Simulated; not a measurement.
Q: Ionisation ladder of curium, from Cm88+ to Cm92+. Each ion is in the ground configuration listed by NIST, and IE = E(next ion) - E(this ion). Method: non-relativistic Kohn-Sham, TPSS, spin-polarised, spherical densities, point nucleus; open shells are filled with parallel spins first (spin-orbit coupling, left out, can overturn this in heavy ions); meta-GGA in the generalised Kohn-Sham scheme; relativity is left out, which matters for an element this heavy; computed with a radial shooting solver on a logarithmic mesh with Libxc functionals.

| species | configuration | IE, Delta-SCF (eV) | -e(HOMO) (eV) | HOMO | <r> HOMO (bohr) |
|---|---|---|---|---|---|
| Cm88+ | [He] 2s2 2p4 | 27996 | 27801 | 2p down | 0.0541 |
| Cm89+ | [He] 2s2 2p3 | ? | 28336 | 2p up | 0.0538 |
| Cm90+ | [He] 2s2 2p2 | ? | 28756 | 2p up | 0.0536 |
| Cm91+ | [He] 2s2 2p1 | 29368 | 29169 | 2p up | 0.0534 |
| Cm92+ | [He] 2s2 | 29935 | 29794 | 2s | 0.0635 |

Estimate the withheld Delta-SCF values.

A: Cm89+: 28547 eV (NIST 29100); Cm90+: 28963 eV (NIST 34600).

Timing: 6 timed runs behind this needed 0.03 to 0.04 s of wall time each (median 0.04 s), on one thread (processor not recorded).
